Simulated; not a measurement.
Reactions of CH$_{4}$OSSn, SMILES `C[S][Sn][OH]`.

Gas-phase electronic energies from the program, PBE0-D4/def2-TZVP geometries. CBS: MP2 limit from def2 TZ/QZ plus the TZ coupled-cluster correction, frozen cores. This one scheme is used for every species. DFT in def2-TZVPP. def2 core potentials past Kr. For In, Sn outer-core shells are correlated without core-valence functions, which leaves a few kJ/mol of doubt a bond. One conformer a species, not always the lowest.

```json
{"reaction": "`C[S][Sn][OH]` + NH₃ → `C[S][Sn][NH2]` + H₂O", "CCSD(T)/CBS(def2) (eV)": "0.26"}
{"reaction": "`C[S][Sn][OH]` + CH₃OH → `C[O][Sn][OH]` + CH₃SH", "CCSD(T)/CBS(def2) (eV)": "0.24"}
{"reaction": "`C[S][Sn][OH]` → `[OH][SnH]1[CH2][S]1`", "CCSD(T)/CBS(def2) (eV)": "?"}
{"reaction": "`C[S][Sn][OH]` + `CNCN` → `[NH2][Sn][OH]` + `CNCSC`", "CCSD(T)/CBS(def2) (eV)": "0.33"}
{"reaction": "`C[S][Sn][OH]` + `CNC` → `C[N](C)[Sn][OH]` + CH₃SH", "CCSD(T)/CBS(def2) (eV)": "0.51"}
{"reaction": "`C[S][Sn][OH]` + `O[SiH3]` → `C[S][Sn][O][SiH3]` + H₂O", "CCSD(T)/CBS(def2) (eV)": "-0.28"}
{"reaction": "`C[S][Sn][OH]` + `CSB(F)F` → `C[S][Sn][S]C` + `OB(F)F`", "CCSD(T)/CBS(def2) (eV)": "?"}
{"reaction": "`C[S][Sn][OH]` + `[SH][InH2]` → `[OH][Sn][SH]` + `C[S][InH2]`", "CCSD(T)/CBS(def2) (eV)": "0.06"}
{"reaction": "`C[S][Sn][OH]` + HCl → `C[S][Sn][Cl]` + H₂O", "CCSD(T)/CBS(def2) (eV)": "?"}
{"reaction": "`C[S][Sn][OH]` + `N=CCCl` → `C/N=C\\CCl` + `[OH][Sn][SH]`", "CCSD(T)/CBS(def2) (eV)": "0.20"}
```

Task: Fill in the missing values. (An estimate is asked.)

Result: the program gave: `C[S][Sn][OH]` → `[OH][SnH]1[CH2][S]1`: +1.86 eV; `C[S][Sn][OH]` + `CSB(F)F` → `C[S][Sn][S]C` + `OB(F)F`: -0.89 eV; `C[S][Sn][OH]` + HCl → `C[S][Sn][Cl]` + H₂O: -0.79 eV.

Largest T1 diagnostic: 0.017, for `C[O][Sn][OH]`.

Wall times of runs on species here (2 to 14 atoms): PBE0-D4/def2-TZVPP single point (25 runs), 0.2 to 8.5 s each on 2 to 4 threads, plus one NVIDIA H100 GPU for 2 of the runs; PBE0-D4/def2-TZVP vibrational analysis (21 runs), 0.8 s to 4.2 min each on 2 to 4 threads, plus one NVIDIA H100 GPU for 2 of the runs. They ran on various AMD EPYC, Arm Neoverse and Intel Xeon processors (where recorded). Some hosts and some GPUs were shared, and the program was a development build.
